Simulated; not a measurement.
The gradient vanishes at this geometry of [TaH4]+.

```xyz
5

Ta     0.3676    -0.0290     0.0000
H      2.2859    -0.1818     0.0000
H     -0.5171     1.4707     0.0000
H     -1.3936     0.1106     0.0000
H     -0.7428    -1.3705     0.0000
```
Charge +1, spin multiplicity 1.

### Question
Minimum or saddle, according to PBE/def2-TZVP with def2 ECPs, restricted?

### Answer
Saddle of order 2, 1904i, 672i cm⁻¹. Harmonic wavenumbers (cm⁻¹): 1904i, 672i, 296, 348, 560, 1387, 1789, 1914, 1924. The lowest imaginary mode moves mainly H4, H2. Stepping along it and relaxing lowers the energy by 275.2 kJ/mol: the bonds are kept, in a shape that is four-coordinate with largest angles of 113° and 113° (that point against this one: H–Ta 1.71/1.74 against 1.74/1.77/1.92 Å; sorted bond angles differing by up to 67°), and the point group is then C3v (minimum). Another start of this set ends 33.11 kJ/mol lower than the final point (tetrahedral; that end against this one: sorted bond angles differing by up to 35°; Td). Spin–orbit coupling is left out, which matters for heavy atoms.
